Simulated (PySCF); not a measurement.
# Structure elucidation problem

The spectra below were simulated for a compound C$_{5}$H$_{5}$F$_{3}$Si.

¹H NMR (400 MHz, computed): δ 6.06 (m, 1H), 5.52 (m, 1H), 5.52 (m, 1H), 3.15 (d, 2H).

¹³C{¹H} NMR (computed): δ 139.1 (CH), 126.8 (CH2), 114.5 (C), 75.2 (C), 28.5 (CH2).

[PySCF: GIAO PBE0/pcSseg-1 shieldings; geometry: GFN2-xTB; no solvent model; rapidly exchanging positions averaged; non-relativistic Hamiltonian; one computed conformer]

References, each an isolated molecule treated in the same way: ¹H (σref 31.72) and ¹³C (σref 186.93) vs TMS.

**Question.** Choose the structure that fits.
A. FC1=C[Si](F)(F)C=CC1
B. C=CCC#C[Si](F)(F)F
C. F[Si](F)(F)C1=CCC=C1
D. FC(F)(F)C1=C[SiH2]C=C1

**Answer.** B. 

The formula gives 3 degrees of unsaturation (no ring in the answer). 5 carbon signals for 5 carbons: no two carbons are equivalent. Carbon types of the structure: 2 × C, 1 × CH, 2 × CH2, which accounts for all hydrogens. δC 139.1: alkene CH; an sp2 carbon of a C=C bond. δC 126.8: terminal =CH2 carbon; as expected for a trigonal carbon in a double bond. δC 114.5, 75.2: alkyne carbon. δH 6.06: hydrogen on an alkene CH; attached to an sp2 carbon and in the plane of the double bond. δH 5.52, 5.52: hydrogen on a terminal =CH2 carbon; attached to an sp2 carbon and in the plane of the double bond.

The others: FC1=C[Si](F)(F)C=CC1 has carbons computed at 183.3, 155.9, 127.6, 100.6, 36.6, with a different DEPT pattern; F[Si](F)(F)C1=CCC=C1 has carbons computed at 162.6, 142.9, 139.9, 135.5, 48.3, with a different DEPT pattern; FC(F)(F)C1=C[SiH2]C=C1 has carbons computed at 157.1, 153.8, 138.2, 137.4, 131.7, with a different DEPT pattern.

Splittings by ¹⁹F in the carbon and heteronuclear signals aren't shown, as no couplings were computed. Shifts are as computed. Against solution values, carbons near 30 ppm lie about +3 ppm off and those near 130 ppm about +5 ppm. Of 1211 compounds with measured shifts, 218 miss one by over three times the rms of a fit or turn the order of signals round; such compounds aren't used in these exercises. No couplings were computed; multiplicities are counted from neighbouring protons, with m where these are inequivalent, close in shift, in a saturated or five-membered ring or joined by F or P, and br s for small geminal =CH2 splittings.

Time and hardware: 4 timed runs behind this (PBE0/pcSseg-1 NMR shielding; inputs of 14 atoms) took 71 to 99 s of wall time each, on one thread of AMD EPYC or Intel Xeon at 2.5 GHz. The hosts were shared, so the times are rough.
